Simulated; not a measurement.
The numbers below are computed, except where a source is named.
Rg, configuration [Rn] 5f14 6d10 7s1 (a chosen configuration; the ground configuration is not known). Code: a radial shooting solver on a logarithmic mesh with Libxc functionals. Model: scalar-relativistic Kohn-Sham, LDA (Slater exchange, Perdew-Wang correlation), spin-polarised, spherical densities, finite nucleus; open shells are filled with parallel spins first (spin-orbit coupling, left out, can overturn this in heavy ions); Fermi nuclear charge, rms radius 6.05 fm (estimated from 0.836 A^(1/3) + 0.57 fm).

Local quantities along the radius. ELF = 1/(1 + alpha^2) is the electron localisation function; alpha = (tau - tau_W)/tau_unif compares the Pauli kinetic energy density with that of the uniform gas (summed over spins). tau is taken from the large components.

r (bohr),ELF,alpha
0.0009876,1.000,0.01786
0.001349,0.999,0.02376
0.001843,0.999,0.03341
0.002518,0.997,0.05046
0.00344,0.993,0.08352
0.0047,0.977,0.1547
0.006421,0.906,0.3224
0.008772,0.664,0.7121
0.01198,0.373,1.295
0.01637,0.378,1.282
0.02237,0.630,0.7660
0.03056,0.755,0.5699
0.04174,0.582,0.8481
0.05703,0.348,1.369
0.07791,0.588,0.8376
0.1064,0.663,0.7129
0.1454,0.345,1.377
0.1986,0.595,0.8248
0.2714,0.650,0.7345
0.3708,0.291,1.561
0.5065,0.624,0.7759
0.692,0.545,0.9137
0.9453,0.446,1.115
1.291,0.552,0.9000
1.764,0.494,1.011
2.41,0.384,1.268
3.293,0.217,1.899
4.499,0.050,4.341
6.146,0.003,17.64
8.396,0.000,145.7

On this mesh the ELF has minima near r = 0.014, 0.057, 0.15, 0.37, 0.95 bohr, which separate the shells, and maxima near 0.031 (0.75), 0.091 (0.69), 0.23 (0.70), 0.59 (0.64), 1.3 (0.55).

Time and hardware: the calculation behind this took 0.4 s (wall time) on one thread (processor not recorded).
